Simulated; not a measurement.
All-electron atom: Bk+ in [Rn] 5f9 6f1 (not the ground configuration). All-electron calculation, Dirac Kohn-Sham, BLYP, spin-unpolarised, spherical densities, finite nucleus; open shells fill j = l - 1/2 first; Fermi nuclear charge, rms radius 5.82 fm (estimated from 0.836 A^(1/3) + 0.57 fm). Program: a radial shooting solver on a logarithmic mesh with Libxc functionals.

Unscreened Slater integrals over Kohn-Sham orbitals (eV). Large and small components are both included. Empty in this configuration: 6f7/2.

\begin{tabular}{lr}
integral & value \\ \hline
F0(6f5/2,6f5/2) & 2.8114 \\
F2(6f5/2,6f5/2) & 1.5711 \\
F4(6f5/2,6f5/2) & 1.0528 \\
F0(6f5/2,5f7/2) & 3.5456 \\
F2(6f5/2,5f7/2) & 0.20292 \\
F4(6f5/2,5f7/2) & 0.052695 \\
G2(6f5/2,5f7/2) & 0.040015 \\
G4(6f5/2,5f7/2) & 0.029268 \\
G6(6f5/2,5f7/2) & 0.022244 \\
F0(6f5/2,5f5/2) & 3.5473 \\
F2(6f5/2,5f5/2) & 0.19135 \\
F4(6f5/2,5f5/2) & 0.049173 \\
G0(6f5/2,5f5/2) & 0.040907 \\
G2(6f5/2,5f5/2) & 0.038909 \\
G4(6f5/2,5f5/2) & 0.028342 \\
F0(6f5/2,6p3/2) & 3.5271 \\
F2(6f5/2,6p3/2) & 0.31288 \\
G2(6f5/2,6p3/2) & 0.022653 \\
G4(6f5/2,6p3/2) & 0.018732 \\
F0(6f5/2,6f7/2) & 2.8049 \\
F2(6f5/2,6f7/2) & 1.5689 \\
F4(6f5/2,6f7/2) & 1.0520 \\
G2(6f5/2,6f7/2) & 1.5689 \\
G4(6f5/2,6f7/2) & 1.0520 \\
G6(6f5/2,6f7/2) & 0.78001 \\
F0(5f7/2,5f7/2) & 19.872 \\
F2(5f7/2,5f7/2) & 9.6302 \\
F4(5f7/2,5f7/2) & 6.2151 \\
F6(5f7/2,5f7/2) & 4.5381 \\
F0(5f7/2,5f5/2) & 20.221 \\
F2(5f7/2,5f5/2) & 9.8188 \\
F4(5f7/2,5f5/2) & 6.3439 \\
G2(5f7/2,5f5/2) & 9.8045 \\
G4(5f7/2,5f5/2) & 6.3367 \\
G6(5f7/2,5f5/2) & 4.6299 \\
F0(5f7/2,6p3/2) & 15.738 \\
F2(5f7/2,6p3/2) & 6.8366 \\
G2(5f7/2,6p3/2) & 4.5768 \\
G4(5f7/2,6p3/2) & 3.3339 \\
F0(5f7/2,6f7/2) & 3.5334 \\
F2(5f7/2,6f7/2) & 0.20551 \\
F4(5f7/2,6f7/2) & 0.056096 \\
F6(5f7/2,6f7/2) & 0.031824 \\
G0(5f7/2,6f7/2) & 0.049298 \\
G2(5f7/2,6f7/2) & 0.046335 \\
G4(5f7/2,6f7/2) & 0.033568 \\
G6(5f7/2,6f7/2) & 0.025445 \\
F0(5f5/2,5f5/2) & 20.585 \\
F2(5f5/2,5f5/2) & 10.026 \\
F4(5f5/2,5f5/2) & 6.4873 \\
F0(5f5/2,6p3/2) & 15.898 \\
F2(5f5/2,6p3/2) & 6.7879 \\
G2(5f5/2,6p3/2) & 4.3886 \\
G4(5f5/2,6p3/2) & 3.2212 \\
F0(5f5/2,6f7/2) & 3.5354 \\
F2(5f5/2,6f7/2) & 0.19446 \\
F4(5f5/2,6f7/2) & 0.052904 \\
G2(5f5/2,6f7/2) & 0.045661 \\
G4(5f5/2,6f7/2) & 0.032895 \\
G6(5f5/2,6f7/2) & 0.024914 \\
F0(6p3/2,6p3/2) & 13.965 \\
F2(6p3/2,6p3/2) & 7.6069 \\
F0(6p3/2,6f7/2) & 3.5115 \\
F2(6p3/2,6f7/2) & 0.30873 \\
G2(6p3/2,6f7/2) & 0.021482 \\
G4(6p3/2,6f7/2) & 0.018521 \\
F0(6f7/2,6f7/2) & 2.7986 \\
F2(6f7/2,6f7/2) & 1.5670 \\
F4(6f7/2,6f7/2) & 1.0514 \\
F6(6f7/2,6f7/2) & 0.77977 \\
\end{tabular}

Cost: the run behind this took 0.4 s on one thread (processor not recorded).
